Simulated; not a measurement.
Cost and result up the ladder for mer-MnCl3(THF)3 (C12H24Cl3MnO3) (43 atoms). Charge 0, multiplicity 5. Geometry: PBE-D4/def2-SVP.

```xyz
43

Mn   -0.342    0.312   -0.334
Cl    0.827    0.154   -2.277
Cl   -1.293    0.454    1.741
Cl   -2.135    1.170   -1.349
O     1.281   -0.563    0.600
C     1.171   -1.662    1.551
C     2.608   -2.136    1.761
C     3.424   -0.862    1.490
C     2.673   -0.255    0.314
H     0.496   -2.422    1.111
H     0.698   -1.256    2.468
H     2.764   -2.553    2.775
H     2.874   -2.923    1.025
H     3.389   -0.182    2.367
H     4.487   -1.063    1.252
H     2.749    0.844    0.214
H     2.942   -0.717   -0.660
O     0.817    2.326    0.020
C     0.678    3.047    1.260
C    -0.525    3.967    1.031
C    -0.474    4.256   -0.494
C     0.637    3.323   -1.013
H     1.615    3.624    1.440
H     0.534    2.300    2.062
H    -1.449    3.416    1.289
H    -0.476    4.882    1.653
H    -1.440    4.003   -0.970
H    -0.241    5.316   -0.719
H     0.398    2.784   -1.947
H     1.603    3.864   -1.141
O    -1.222   -1.842   -0.589
C    -1.148   -2.435   -1.919
C    -2.385   -3.321   -2.041
C    -3.401   -2.546   -1.191
C    -2.540   -2.089   -0.020
H    -0.183   -2.974   -2.002
H    -1.150   -1.614   -2.665
H    -2.699   -3.455   -3.095
H    -2.200   -4.327   -1.607
H    -3.772   -1.659   -1.745
H    -4.271   -3.152   -0.871
H    -2.882   -1.155    0.465
H    -2.440   -2.879    0.759
```

The program on 2 threads of AMD EPYC 7R13 on a shared host and a share (18 GiB) of an NVIDIA H100 80GB HBM3. Times are rough, and most runs start from the orbitals of an earlier one. PBE0-D4/def2-TZVP serves as the yardstick here, not as an exact answer. Differences are given only for rows in sets of like size (and for xTB, whose basis is part of the method), since another set adds its own error. Binding counts from free atoms at the same level (Mn sextet, Cl doublet, O triplet, C triplet, H doublet; other spins of the atoms weren't run), without zero-point energy or a counterpoise term.

The 6-31G sets use Cartesian d functions. B3LYP takes the VWN-RPA correlation. HSE06 is defined as in plane-wave codes, on full-range PBE exchange. Single mean-field runs in def2-SVP, def2-TZVP are fitted with def2-universal-jkfit.

Run but left out: MP2/def2-SVP (⟨S²⟩ 6.25, where a pure state has 6.00).

```json
{"level": "PBE0-D4/def2-TZVP", "functions": "765", "binding energy per atom (eV)": "4.14", "difference from PBE0-D4/def2-TZVP (eV)": "0.00", "remarks": "–"}
{"level": "r2SCAN-D4/def2-TZVP", "functions": "765", "binding energy per atom (eV)": "4.14", "difference from PBE0-D4/def2-TZVP (eV)": "0.00", "remarks": "–"}
{"level": "PBE0-D4/def2-SVP", "functions": "415", "binding energy per atom (eV)": "4.20", "difference from PBE0-D4/def2-TZVP (eV)": "–", "remarks": "spin-contaminated (⟨S²⟩ 6.12)"}
{"level": "HSE06-D4/def2-TZVP (with forces)", "functions": "765", "binding energy per atom (eV)": "4.14", "difference from PBE0-D4/def2-TZVP (eV)": "0.00", "remarks": "–"}
{"level": "LDA (SPW92)/def2-TZVP", "functions": "765", "binding energy per atom (eV)": "4.75", "difference from PBE0-D4/def2-TZVP (eV)": "0.61", "remarks": "–"}
{"level": "PBE-D4/def2-TZVP (with forces)", "functions": "765", "binding energy per atom (eV)": "4.22", "difference from PBE0-D4/def2-TZVP (eV)": "0.09", "remarks": "–"}
{"level": "B3LYP-D4/6-31G", "functions": "251", "binding energy per atom (eV)": "4.03", "difference from PBE0-D4/def2-TZVP (eV)": "–", "remarks": "–"}
{"level": "HF/6-31G", "functions": "251", "binding energy per atom (eV)": "2.82", "difference from PBE0-D4/def2-TZVP (eV)": "–", "remarks": "spin-contaminated (⟨S²⟩ 6.28)"}
{"level": "HF/STO-3G", "functions": "144", "binding energy per atom (eV)": "3.81", "difference from PBE0-D4/def2-TZVP (eV)": "–", "remarks": "–"}
{"level": "B3LYP-D4/def2-TZVP", "functions": "765", "binding energy per atom (eV)": "4.10", "difference from PBE0-D4/def2-TZVP (eV)": "-0.04", "remarks": "–"}
{"level": "PBE-D4/def2-SVP", "functions": "415", "binding energy per atom (eV)": "4.29", "difference from PBE0-D4/def2-TZVP (eV)": "–", "remarks": "–"}
```

(1) Estimate how long each takes.

Results:

(1) HF/STO-3G 2.4 s; HF/6-31G 3.3 s; PBE-D4/def2-SVP 4.4 s; B3LYP-D4/6-31G 5.5 s; PBE0-D4/def2-SVP 6 s; PBE-D4/def2-TZVP (with forces) 7.5 s; LDA (SPW92)/def2-TZVP 8 s; B3LYP-D4/def2-TZVP 8.5 s; PBE0-D4/def2-TZVP 9 s; r2SCAN-D4/def2-TZVP 9.1 s; HSE06-D4/def2-TZVP (with forces) 13 s. On shared hardware such times vary by a factor of up to 3.
